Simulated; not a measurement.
At, configuration [Hg] 6p5.

Calculated with a radial shooting solver on a logarithmic mesh with Libxc functionals: scalar-relativistic Kohn-Sham, LDA (Slater exchange, VWN5 correlation), spin-unpolarised, spherical densities, finite nucleus; Fermi nuclear charge, rms radius 5.5391 fm; hard spherical wall at 3.5 bohr.

Energy parts (eV):
part                       energy
total                  -621690.71
kinetic                 709742.60
electron-nucleus      -1558814.97
Hartree                 238264.26
exchange-correlation    -10882.60

Orbitals (lengths in bohr, moments of r in powers of bohr; <r^-3> diverges for s and p1/2; r(max) is where P^2 peaks):
orbital,occ.,eigenvalue (eV),<r^4>,r(max),<1/r>,<r^-3>
1s,2,-95769.89,2.961e-07,0.009311,107.1,-
2s,2,-17354.59,0.00004206,0.05437,25.19,-
2p,6,-14771.08,0.00003572,0.04556,21.85,34140
3s,2,-4224.266,0.001500,0.1534,9.329,-
3p,6,-3490.965,0.001701,0.1543,8.369,8029
3d,10,-2774.160,0.001305,0.1257,7.832,952.2
4s,2,-984.1776,0.03198,0.3436,4.039,-
4p,6,-743.8656,0.04327,0.3638,3.611,2018
4d,10,-475.6508,0.05677,0.3685,3.254,213.7
4f,14,-182.0012,0.08125,0.3271,2.882,44.98
5s,2,-174.1849,0.6936,0.7359,1.743,-
5p,6,-104.7625,1.210,0.8198,1.497,410.2
5d,10,-28.1885,3.522,0.9693,1.157,30.27
6s,2,-9.2550,17.32,1.723,0.6936,-
6p,5,6.3001,24.64,2.031,0.6142,69.01
6d,0,28.1147,33.24,2.381,0.6007,9.701
5f,0,28.2475,21.38,1.935,0.6217,1.593
7s,0,44.7981,37.44,2.699,0.6607,-

The highest occupied level is 6p at 6.300 eV. Summed over all electrons, <r^2> = 57.93 bohr^2, which gives a Langevin (diamagnetic) susceptibility term of -45.9 x 10^-6 cm^3/mol. The density falls to 0.001 e/bohr^3 at r = 3.32 bohr. The electron density at the nucleus is 3.79e+06 e/bohr^3 (large components only).

The run behind this needed 0.18 s of wall time on one thread (processor not recorded).
